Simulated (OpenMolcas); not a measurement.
**Cu2+: moving the ligands**

Cu2+ with 4 ligands (cyanide (C-bound)) in tetrahedral coordination (Td) at 1.95 Å. A charge of +0.5 e stands 2.8 Å behind each ligand. Ligand basis ANO-RCC-VDZP.
```
Cu    0.0000    0.0000    0.0000
C     1.1258    1.1258    1.1258
N     1.7956    1.7956    1.7956
C     1.1258   -1.1258   -1.1258
N     1.7956   -1.7956   -1.7956
C    -1.1258    1.1258   -1.1258
N    -1.7956    1.7956   -1.7956
C    -1.1258   -1.1258    1.1258
N    -1.7956   -1.7956    1.7956
```

| Quantity | Value |
| --- | --- |
| Program | OpenMolcas 26.06 |
| Method | SS-CASPT2, IPEA 0.25 Eh, imaginary shift 0.1 Eh (closed shells correlated: 3s 3p and the ligand valence shells) |
| Basis | ANO-RCC-VDZP [5s4p2d1f] |
| Scalar Hamiltonian | DKH2, point nucleus |
| Active space | 9 electrons in 5 orbitals (3d) |
| State averaging | 2S+1 = 2 even, 5 roots |
| Spin-orbit coupling | state interaction with AMFI integrals over the reference wave functions |

Runs around this geometry, states (labels of Td). Energies in cm-1 above the lowest state or level, χT in cm3 K/mol; under a threefold ground state the first gap can be a small split of the lowest multiplet, not the spin-orbit step; 10Dq is the gap between the two states; 10Dq is negative for this site.

```csv
R (Å),Ground state,First state of that spin,10Dq,First gap with spin-orbit (degeneracies),χT at 300 K
1.88,2T2,2E 8640,-8643,"1010 (2, 4)",0.606
1.95,2T2,2E 7150,-7153,"1020 (2, 4)",0.643
2.06,2T2,2E 5470,-5472,"1000 (2, 4)",0.697
```

Taking |10Dq| as R^-n, n = -ln(5472 / 8643) / ln(2.06 / 1.88) = 5.0 between the shortest and longest distance. The point-charge formula for a cubic d site gives n = 5.

Roots that are degenerate in the reference are averaged as groups; the widest CASPT2 spread within a group is 32 cm-1 (the 3-fold group of multiplicity 2 near 0 cm-1 above the lowest state of its run, R = 1.95). Shifts and gaps below about the spread of the groups concerned are not significant. Over all roots computed the reference weight is 0.64 in R = 1.88, 0.64 in R = 1.95, 0.64 to 0.65 in R = 2.06; a low but even weight reflects the number of correlated electrons. An orbital triplet at a regular site is open to Jahn-Teller coupling, which can distort the site and quench the lowest spin-orbit gaps and is left out. A single d shell leaves out the double-shell effect, which counts most for late 3d ions, where the CASPT2 field can be off either way by tens of per cent. Ligand-to-metal charge-transfer states are missing. With one d shell and no ligand orbital active, 10Dq can be off by tens of per cent for divalent 3d ions, low with halides held by bare charges and at times high in hosts. No π* orbital is active, which lowers the field, and the bond length is a model value, so 10Dq can be off either way by tens of per cent, and charge-transfer states below the high d-d states are missing. Free-ion shares, where given, are those of the reference states; single-state CASPT2 does not remix them. No measured value stands beside these numbers; the geometry was imposed, not optimised, and the real ion may take another.

Run times: 3 timed runs behind this (inputs of 9 atoms) needed 42 to 55 s of wall time each, on one thread of Arm Neoverse V1 or Arm Neoverse V2. Launch command: `OMP_NUM_THREADS=1 MOLCAS_MEM=2457 MOLCAS_PROJECT=a pymolcas a.inp > a.log`. The machines were shared with other jobs, which can slow a run.
